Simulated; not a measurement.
All-electron atom: Br III in [Ar] 3d10 4s2 4p3. Calculated with a radial shooting solver on a logarithmic mesh with Libxc functionals: Dirac Kohn-Sham, PBE, spin-unpolarised, spherical densities, finite nucleus; open shells fill j = l - 1/2 first; Fermi nuclear charge, rms radius 4.1629 fm.

Normalised radial functions P(r) = r R(r) (large component), r in bohr:

```
   r/bohr * 4p3/2 (the largest magnitude, 0.813, reaches the edge; | marks zero)
 0.003916                             *
 0.005223                             *
 0.006966                             *
 0.009291                             *
  0.01239                             |*
  0.01653                             |*
  0.02204                             | *
   0.0294                             |  *
  0.03921                             |   *
   0.0523                             |    *
  0.06976                             |      *
  0.09304                             |       *
   0.1241                             |      *
   0.1655                             |   *
   0.2208                           * |
   0.2944                    *        |
   0.3927                *            |
   0.5238                   *         |
   0.6986                             *
   0.9317                             |            *
    1.243                             |                       *
    1.657                             |                          *
    2.211                             |                     *
    2.948                             |           *
    3.933                             |    *
    5.245                             |*
    6.996                             *
     9.33                             *
    12.44                             *
```

4p3/2: eigenvalue -27.931 eV, 2 radial nodes at r = 0.202, 0.704 bohr, <r> = 1.87 bohr, 90 % of the charge inside 2.78 bohr.

Cost: the run behind this took 0.1 s on one thread (processor not recorded).
